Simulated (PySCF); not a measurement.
Ranking problems on computed properties.

All species are isolated and taken at one optimised geometry, non-relativistic unless stated. Electronic properties by PySCF.

The conformers computed, where there is a choice (atom-mapped SMILES and torsion angles):
- `[CH3:1][CH2:2][CH2:3][PH:4][CH2:5][C:6]#[N:7]`: C1–C2–C3–P4 -60°, C2–C3–P4–C5 -163°, C3–P4–C5–C6 56°
- `[CH3:1][SiH2:2][Si@@:3]([SiH3:4])([PH2:5])[CH2:6][SiH3:7]`: C1–Si2–Si3–Si4 -43°, Si2–Si3–C6–Si7 -171°, H–P5–Si3–Si2 -51°, H–P5–Si3–Si2 41°
- `[CH2:1]=[CH:2][C@@:3]([CH3:4])([SiH3:5])[C:6](=[S:7])[CH2:8][F:9]`: C1–C2–C3–C4 -2°, C2–C3–C6–S7 149°, C3–C6–C8–F9 -41°
- `[CH3:1][S:2](=[O:3])(=[O:4])[c:5]1[cH:6][cH:7][c:8]([Cl:9])[s:10]1`: C1–S2–C5–C6 116°
- `[CH3:1][C@@H:2]([CH:3]([F:4])[F:5])[Si@@H:6]([CH3:7])[NH2:8]`: C1–C2–C3–F4 71°, C1–C2–Si6–C7 -44°, H–N8–Si6–C2 -167°, H–N8–Si6–C2 55°
- `[CH3:1][CH:2][CH2:3][NH2:4]`: C1–C2–C3–N4 -171°, H–N4–C3–C2 59°, H–N4–C3–C2 178°
- `[CH2:1][CH2:2][CH2:3][NH2:4]`: C1–C2–C3–N4 174°, H–N4–C3–C2 -178°, H–N4–C3–C2 63°
- `[CH2:1]=[C:2]([CH3:3])/[CH:4]=[C:5](\[SiH2:6][F:7])[S:8][CH3:9]`: C1–C2–C4–C5 180°, C4–C5–Si6–F7 60°, C4–C5–S8–C9 -4°
- `[Cl:1][c:2]1[cH:3][cH:4][c:5](-[n:6]2[cH:7][cH:8][cH:9][n:10]2)[cH:11][cH:12]1`: C4–C5–N6–C7 180°
- `[CH3:1][NH:2][SiH2:3][CH:4]([CH2:5][F:6])[CH2:7][F:8]`: C1–N2–Si3–C4 -176°, N2–Si3–C4–C5 61°, Si3–C4–C5–F6 53°, Si3–C4–C7–F8 170°

The conformers of `C[C@@H]1COCCSS1` aren't listed.

Task: Rank by dipole moment, lowest first (PBE0/pcSseg-1 at GFN2-xTB geometries).
A. `C[SiH2][Si@@]([SiH3])(P)C[SiH3]`
B. `CCCPCC#N`
C. `CS(=O)(=O)c1ccc(Cl)s1`
D. `C=C[C@@](C)([SiH3])C(=S)CF`
E. `C[C@@H](C(F)F)[Si@@H](C)N`

Result: A (1.38 D), D (1.64 D), E (2.46 D), B (2.95 D), C (4.04 D).

Task: Give the two extremes of that set in atomic units.

Result: `C[SiH2][Si@@]([SiH3])(P)C[SiH3]`: 0.54 au; `CS(=O)(=O)c1ccc(Cl)s1`: 1.59 au.

Task: Rank by smallest rotational constant, highest first (GFN2-xTB).
A. `C[CH]CN` [radical]
B. `C(CN)[CH2]` [radical]
C. `CCCPCC#N`
D. `C[C@@H](C(F)F)[Si@@H](C)N`
E. `C=C(C)/C=C(\[SiH2]F)SC`

Result: B (3.691 GHz), A (3.548 GHz), D (1.098 GHz), C (0.956 GHz), E (0.559 GHz).

Task: By how much do the two ends of that ranking differ?

Result: By 3.132 GHz, between `[CH2]CCN` [doublet state] and `C=C(C)/C=C(\[SiH2]F)SC`.

Task: Rank by HOMO–LUMO gap, lowest first (PBE0/pcSseg-1 at GFN2-xTB geometries).
A. `Clc1ccc(-n2cccn2)cc1`
B. `C[SiH2][Si@@]([SiH3])(P)C[SiH3]`
C. `CCCPCC#N`
D. `C=C[C@@](C)([SiH3])C(=S)CF`
E. `C=C(C)/C=C(\[SiH2]F)SC`

Result: D (4.19 eV), E (4.72 eV), A (5.51 eV), B (6.44 eV), C (7.43 eV).

Task: By how much do the two ends of that ranking differ?

Result: By 3.24 eV, between `CCCPCC#N` and `C=C[C@@](C)([SiH3])C(=S)CF`.

Task: Rank by HOMO energy, lowest first (PBE0/pcSseg-1 at GFN2-xTB geometries).
A. `C=C[C@@](C)([SiH3])C(=S)CF`
B. `C[SiH2][Si@@]([SiH3])(P)C[SiH3]`
C. `S1CCOC[C@H](S1)C`
D. `CS(=O)(=O)c1ccc(Cl)s1`
E. `C[C@@H](C(F)F)[Si@@H](C)N`
F. `C(=C(\SC)[SiH2]F)/C(C)=C`
G. `CN[SiH2]C(CF)CF`

Result: D (-7.51 eV), E (-7.31 eV), B (-7.13 eV), G (-6.92 eV), C (-6.68 eV), A (-6.47 eV), F (-6.03 eV).

Timing: 11 timed runs behind this (inputs of 12 to 22 atoms) took 16 s to 3.3 min of wall time each (median 89 s), on one thread of various Arm Neoverse and Intel Xeon processors (where recorded). Some hosts were shared with other jobs.
